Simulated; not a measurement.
Reaction (redistribution): `[SiH3]C[CH2][GeH3]` + `OC(=S)O[SiH3]` → `OC(=S)[O][GeH3]` + `[SiH3]CC[SiH3]`

Calculated with an electronic-structure code (gas phase, PBE0-D4/def2-TZVP geometries, no zero-point term in ΔE). CCSD(T)/CBS is the MP2 limit (def2-TZVPP, def2-QZVPP) plus CCSD(T) − MP2 in def2-TZVPP, frozen cores. DFT in def2-TZVPP. B3LYP here is the variant with VWN-RPA as its local correlation; programs differ in this. For Ge outer-core shells are correlated without core-valence functions, which leaves a few kJ/mol of doubt a bond. Scalar relativity is left out up to krypton. Each species was taken in one conformer, which may not be the lowest.

`[SiH3]C[CH2][GeH3]`:

Z-matrix (Å, degrees):
```
Si
C 1 1.879
H 1 1.489 2 109.9
H 1 1.489 2 111.4 3 120.5
H 1 1.489 2 109.9 3 -119.0
C 2 1.529 1 112.6 3 59.4
H 2 1.096 1 108.3 3 -63.4
H 2 1.096 1 108.3 3 -177.8
Ge 6 1.962 2 112.9 1 179.8
H 6 1.094 2 110.8 1 58.7
H 6 1.094 2 110.8 1 -59.1
H 9 1.541 6 109.6 2 59.3
H 9 1.541 6 109.6 2 -59.5
H 9 1.540 6 111.4 2 179.9
```

`OC(=S)O[SiH3]`:

```xyz
9

O    -1.244    1.816    0.722
C    -0.789    0.756    0.076
S    -1.528    0.056   -1.214
O     0.332    0.347    0.612
Si    1.137   -1.007   -0.030
H    -2.068    2.076    0.290
H     0.293   -2.213    0.099
H     2.311   -1.089    0.867
H     1.555   -0.743   -1.421
```

`OC(=S)[O][GeH3]`:

Z-matrix (Å, degrees):
```
Ge
O 1 1.833
H 1 1.528 2 100.6
H 1 1.529 2 107.9 3 118.6
H 1 1.529 2 107.9 3 -118.6
C 2 1.302 1 122.6 3 -180.0
S 6 1.635 2 125.2 1 179.9
O 6 1.343 2 111.8 1 -0.1
H 8 0.966 6 106.8 2 180.0
```

`[SiH3]CC[SiH3]`:

Z-matrix (Å, degrees):
```
Si
C 1 1.878
H 1 1.489 2 109.9
H 1 1.489 2 111.4 3 120.5
H 1 1.489 2 109.9 3 -118.9
C 2 1.534 1 112.8 3 59.6
H 2 1.096 1 108.4 3 -63.1
H 2 1.096 1 108.4 3 -177.6
Si 6 1.878 2 112.8 1 -179.6
H 6 1.096 2 110.5 1 58.8
H 6 1.096 2 110.6 1 -58.0
H 9 1.489 6 109.9 2 59.4
H 9 1.489 6 109.9 2 -59.6
H 9 1.489 6 111.4 2 179.9
```

```csv
level,ΔE (kJ/mol),difference from CCSD(T)/CBS
r2SCAN-D4,49.5,-6.1
PBE0-D4,50.0,-5.6
B3LYP-D4,47.9,-7.7
ωB97M-V,50.5,-5.1
B2PLYP,49.2,-6.4
r2SCAN,49.5,-6.1
SCS-MP2/def2-TZVPP,52.4,-3.2
CCSD/def2-TZVPP,52.4,-3.2
HF/def2-QZVPP,45.6,-10.0
MP2/def2-QZVPP,56.9,1.3
CCSD(T)/CBS,55.6,0
```

Largest T1 diagnostic among the species: 0.016.

In def2-TZVPP, CCSD(T) changes the Hartree–Fock value by +6.1 kJ/mol (the triples alone add +0.1 kJ/mol) and MP2 changes it by +9.1 kJ/mol.

CCSD(T)/CBS has its own doubt, a few kJ/mol and more with outer-core shells, so smaller differences from it don't rank the levels.

Wall times of runs on species here (9 to 14 atoms): PBE0-D4/def2-TZVPP single point (4 runs), 2.9 to 3.5 s each on 2 to 4 threads, plus one NVIDIA H100 GPU for one of the runs; r2SCAN-D4/def2-TZVPP single point (4 runs), 4 to 5.5 s each on 2 to 4 threads, plus one NVIDIA H100 GPU for one of the runs; MP2/def2-QZVPP single point (4 runs), 4.9 to 24 s each on 2 to 4 threads, plus one NVIDIA H100 GPU for one of the runs; CCSD(T)/def2-TZVPP single point (4 runs), 7 s to 3.4 min each on 2 to 4 threads, plus one NVIDIA H100 GPU for one of the runs. They ran on various AMD EPYC and Arm Neoverse processors. The hosts and some GPUs were shared, and the program was a development build.
